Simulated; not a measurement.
Reactions of C₂H₆GeS, SMILES `C[C](=S)[GeH3]`.

Program: an electronic-structure code. Geometries: PBE0-D4/def2-TZVP. ΔE: electronic, gas phase. CCSD(T)/CBS adds triple-zeta CCSD(T) − MP2 to the extrapolated MP2 energy (def2 sets, frozen cores). This one scheme is used for every species. DFT in def2-TZVPP. B3LYP here is the variant with VWN-RPA as its local correlation; programs differ in this. Elements past krypton have def2 core potentials. For Br, Ge, In outer-core shells are correlated without core-valence functions, which leaves a few kJ/mol of doubt a bond. Scalar relativity is left out up to krypton. Each species was taken in one conformer, which may not be the lowest.

| reaction | CCSD/CBS(def2) (eV) | B3LYP-D4 (eV) | HF/CBS(def2) (eV) | r2SCAN-D4 (eV) | CCSD(T)/CBS(def2) (eV) |
| --- | --- | --- | --- | --- | --- |
| `C[C](=S)[GeH3]` + `N1[SiH2]P1` → `C[SiH]1NP1` + `S=[CH][GeH3]` | -0.29 | -0.26 | -0.29 | -0.27 | -0.28 |
| `C[C](=S)[GeH3]` + `C[SiH2]N` → `C[SiH2][NH][GeH3]` + `CC=S` | -0.27 | -0.26 | -0.44 | -0.24 | -0.24 |
| `C[C](=S)[GeH3]` + `O[SiH](O)F` → `O[SiH](F)[O][GeH3]` + `CC=S` | -0.57 | -0.60 | -0.88 | -0.56 | -0.53 |
| `C[C](=S)[GeH3]` + `CNC` → `C[N](C)[GeH3]` + `CC=S` | -0.14 | -0.14 | -0.21 | -0.12 | -0.13 |
| `C[C](=S)[GeH3]` + `[OH][In]([Cl])[Br]` → `C[O][In]([Cl])[Br]` + `S=[CH][GeH3]` | 0.87 | 0.84 | 0.74 | 0.90 | 0.88 |
| `C[C](=S)[GeH3]` + CH₃NH₂ → `CNC(C)=S` + GeH₄ | -0.48 | -0.66 | -0.65 | -0.73 | -0.48 |
| `C[C](=S)[GeH3]` + CH₃SH → `C[S][GeH3]` + `CC=S` | -0.60 | -0.63 | -0.72 | -0.64 | -0.58 |
| `C[C](=S)[GeH3]` + `O[Si](F)(Cl)Cl` → `F[Si](Cl)(Cl)[O][GeH3]` + `CC=S` | -0.64 | -0.67 | -0.93 | -0.61 | -0.60 |

Largest T1 diagnostic: 0.016, for `CC=S`.

Wall times of runs on species here (5 to 13 atoms): PBE0-D4/def2-TZVPP single point (20 runs), 0.35 to 8 s each on 2 to 4 threads, plus one NVIDIA H100 GPU for one of the runs; PBE0-D4/def2-TZVP vibrational analysis (18 runs), 7.5 s to 4.8 min each on 2 to 4 threads, plus one NVIDIA H100 GPU for 2 of the runs. They ran on various AMD EPYC, Arm Neoverse and Intel Xeon processors (where recorded). Some hosts and some GPUs were shared, so the times are rough. The program was a development build.
